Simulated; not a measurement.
A set of 12 reactions (group exchange), with CCSD(T)/CBS values in kJ/mol:

```csv
reaction,ΔE
`CO[SiH2]CF` + BH₃ → `B[SiH2]CF` + CH₃OH,112.1
`BN([SiH3])[SiH3]` + `C/C=C(\N)O` → `B/C(O)=C/C` + `NN([SiH3])[SiH3]`,233.2
`[SH][Cd][SH]` + CH₄ → `[CH3][Cd][SH]` + H₂S,113.9
`BN[SiH2]C` + `CC1=C(O)N1` → `CBN[SiH2]C` + `OC1=CN1`,-20.2
`OC1(F)[SiH2]S1` + CH₄ → `CC1(F)[SiH2]S1` + H₂O,-30.1
`CO[SiH2]CF` + `[AlH2][I]` → `F[CH2][AlH][I]` + `CO[SiH3]`,7.7
`[AlH2][SiH2][SiH2]Cl` + `[GaH3]` → `[AlH2][SiH2][SiH2][GaH2]` + HCl,80.2
`C#CC[SiH](F)Cl` + `CC(=O)OC(C)C` → `CC(C)O[SiH](F)Cl` + `C#CCC(C)=O`,-56.3
`NC(S)O[SiH3]` + `[SiH3]Cl` → `NC(S)[SiH2]Cl` + `O[SiH3]`,-47.7
`C[CH](C)[Mg][F]` + `O[SiH2]OC=S` → `CC(=S)O[SiH2]O` + `C[CH2][Mg][F]`,-33.0
`O=C[CH2][GeH3]` + SiH₄ → `O=CC[SiH3]` + GeH₄,-2.3
`CC(F)(F)[SeH]` + `F[SiH3]` → `F[SiH2][SeH]` + `CC(F)F`,-122.4
```

Calculated with an electronic-structure code (gas phase, PBE0-D4/def2-TZVP geometries, no zero-point term in ΔE). CBS: MP2 limit from def2 TZ/QZ plus the TZ coupled-cluster correction, frozen cores. This one scheme is used for every species. Double bonds are as drawn, so ΔE can hold a change between cis and trans. DFT in def2-TZVPP. B3LYP here is the variant with VWN-RPA as its local correlation; programs differ in this. def2 core potentials past Kr. For Cd, Ga, Ge, I, Mg, Se outer-core shells are correlated without core-valence functions, which leaves a few kJ/mol of doubt a bond. Scalar relativity is left out up to krypton. Each species was taken in one conformer, which may not be the lowest. Close contacts that the SMILES don't draw, and that count in the energies: Cl···Al 2.53 Å in `[AlH2][SiH2][SiH2]Cl`.

Give the mean, mean absolute and largest difference (level minus CCSD(T)/CBS, kJ/mol) for: PBE-D4, r2SCAN-D4, PBE0-D4, B3LYP-D4, ωB97X-V, PBE, r2SCAN, PBE0, CCSD/def2-TZVPP, HF/def2-QZVPP, MP2/def2-QZVPP, SCS-MP2/def2-QZVPP, HF/CBS(def2), CCSD/CBS(def2). (An estimate is asked.)

The program gave:
```json
{"level": "PBE-D4", "mean": "-0.7", "mean absolute": "7.6", "largest": "-21.5"}
{"level": "r2SCAN-D4", "mean": "1.9", "mean absolute": "4.6", "largest": "16.3"}
{"level": "PBE0-D4", "mean": "0.0", "mean absolute": "5.0", "largest": "-14.7"}
{"level": "B3LYP-D4", "mean": "1.6", "mean absolute": "4.0", "largest": "14.2"}
{"level": "ωB97X-V", "mean": "2.7", "mean absolute": "4.9", "largest": "12.6"}
{"level": "PBE", "mean": "-0.4", "mean absolute": "8.9", "largest": "-24.5"}
{"level": "r2SCAN", "mean": "2.0", "mean absolute": "4.7", "largest": "17.1"}
{"level": "PBE0", "mean": "0.3", "mean absolute": "5.9", "largest": "-17.3"}
{"level": "CCSD/def2-TZVPP", "mean": "1.0", "mean absolute": "2.7", "largest": "7.1"}
{"level": "HF/def2-QZVPP", "mean": "6.0", "mean absolute": "9.7", "largest": "20.1"}
{"level": "MP2/def2-QZVPP", "mean": "1.5", "mean absolute": "3.9", "largest": "10.2"}
{"level": "SCS-MP2/def2-QZVPP", "mean": "2.3", "mean absolute": "3.4", "largest": "11.6"}
{"level": "HF/CBS(def2)", "mean": "6.0", "mean absolute": "9.8", "largest": "20.1"}
{"level": "CCSD/CBS(def2)", "mean": "0.0", "mean absolute": "1.2", "largest": "-3.0"}
```

The largest T1 diagnostic in the set is 0.016, for `O[SiH2]OC=S` (customary mark 0.02).

CCSD(T)/CBS is a level of theory with its own doubt, and the functionals carry their triple-zeta basis error, so these figures describe this set and don't rank the functionals.

Wall-clock times of runs on species here (2 to 17 atoms): PBE-D4/def2-TZVPP single point (46 runs), 0.2 to 5.5 s each on 2 to 4 threads, plus one NVIDIA H100 GPU for 3 of the runs; B3LYP-D4/def2-TZVPP single point (46 runs), 0.25 to 10 s each on 2 to 4 threads, plus one NVIDIA H100 GPU for 3 of the runs; wB97X-V/def2-TZVPP single point (46 runs), 0.45 to 16 s each on 2 to 4 threads, plus one NVIDIA H100 GPU for 3 of the runs; CCSD(T)/def2-QZVPP single point (13 runs), 0.95 to 87 s each on 2 to 4 threads, plus one NVIDIA H100 GPU for one of the runs; PBE0-D4/def2-TZVP relaxation (46 runs), 0.6 s to 3.2 min each on 2 to 4 threads, plus one NVIDIA H100 GPU for 3 of the runs; PBE0-D4/def2-TZVP vibrational analysis (36 runs), 0.8 s to 3.9 min each on 2 to 4 threads. They ran on various AMD EPYC, Arm Neoverse and Intel Xeon processors (where recorded). Some hosts and some GPUs were shared with other jobs. The program was a development build.
